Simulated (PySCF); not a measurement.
Magnetic shielding above rings: a mixed set.

Probes without a nucleus sit at each ring's centroid and 1 Å off its mean plane on both sides; NICS is minus the shielding there, NICSzz its component along the normal. Level: GIAO PBE0/pcSseg-1 (PySCF, non-relativistic, gas phase) on the GFN2-xTB geometries, one conformer each. Atom numbers follow the mapped SMILES.

Question: Order these rings by mean NICS(1)zz, lowest (most negative) first (ppm).
A. ring C5–N6–C7–C8–N9 in `[F:1][C:2]([F:3])([F:4])[c:5]1[nH:6][cH:7][cH:8][nH+:9]1` (charge +1)
B. ring C1–N2–C3–C4–C5–C10 in `[CH:1]1=[N:2][CH2:3][CH2:4][C@H:5]([CH:6]2[CH2:7][CH2:8][CH2:9]2)[CH2:10]1`
C. ring C5–C6–C7–C9 in `[F:1][CH:2]([F:3])[O:4][C@H:5]1[CH2:6][C@@H:7]([F:8])[CH2:9]1`
D. ring C3–C4–C6–C7–P8 in `[CH2:1]=[CH:2][c:3]1[c:4]([CH3:5])[cH:6][cH:7][p:8]1[CH3:9]`
E. ring C4–C5–C6–C7–C8–P9 in `[CH3:1][CH:2]([CH3:3])[c:4]1[cH:5][cH:6][cH:7][cH:8][p:9]1`
F. ring C6–C7–C8–C9 in `[Cl:1][C@@H:2]1[SiH2:3][CH:4]=[C:5]1[CH:6]1[CH2:7][CH2:8][CH2:9]1`
G. ring C6–C7–C8 in `[CH2:1]=[CH:2][C@@H:3]1[CH2:4][C@H:5]([CH:6]2[CH2:7][CH2:8]2)[CH2:9][NH:10]1`

Answer: A (-29.8), E (-25.9), G (-21.7), D (-9.1), B (-0.3), C (1.6), F (5.0).

| SMILES | ring | NICS(0) | NICS(1) | NICS(1)zz | HOMA | rms pucker (Å) | ring atoms with four or more neighbours |
| --- | --- | --- | --- | --- | --- | --- | --- |
| FC(F)(F)c1[nH]cc[nH+]1 | 5-membered ring with 2 N; formal bonds all aromatic | -14.9 | -11.0 | -29.8 | 0.95 | 0.00 | 0 |
| CC(C)c1ccccp1 | 6-membered ring with P; formal bonds all aromatic | -7.3 | -10.5 | -25.9 | 0.92 | 0.00 | 0 |
| C=C[C@@H]1C[C@H](C2CC2)CN1 | 3-membered carbocycle; formal bonds all single | -43.3 | -8.7 | -21.7 | – | 0.00 | 3 |
| C=Cc1c(C)ccp1C | 5-membered ring with P; bonds drawn aromatic by RDKit's count | -3.5 | -5.6 | -9.1 | 0.05 | 0.04 | 0 |
| C1=NCC[C@H](C2CCC2)C1 | 6-membered ring with N; formal bonds 1 double, 5 single | 0.5 | -2.0 | -0.3 | – | 0.20 | 4 |
| FC(F)O[C@H]1C[C@@H](F)C1 | 4-membered carbocycle; formal bonds all single | -2.1 | -2.1 | 1.6 | – | 0.08 | 4 |
| Cl[C@@H]1[SiH2]C=C1C1CCC1 | 4-membered carbocycle; formal bonds all single | -0.4 | -0.3 | 5.0 | – | 0.08 | 4 |

NICS(0) gives another order. The isotropic NICS(1) gives another order. HOMA uses Krygowski's 1993 parameters; it is left out where a ring has a four-coordinate atom, a triple bond, no multiple bond or a kind of bond without parameters. NICS(1) and NICS(1)zz are means over the two faces.

Time and hardware: 7 timed runs behind this (PBE0/pcSseg-1 NMR shielding; inputs of 13 to 25 atoms) needed 22 s to 3.3 min of wall time each (median 51 s), on one thread of Arm Neoverse V1 or Intel Xeon Platinum 8259CL (where recorded). Some hosts were shared with other jobs.
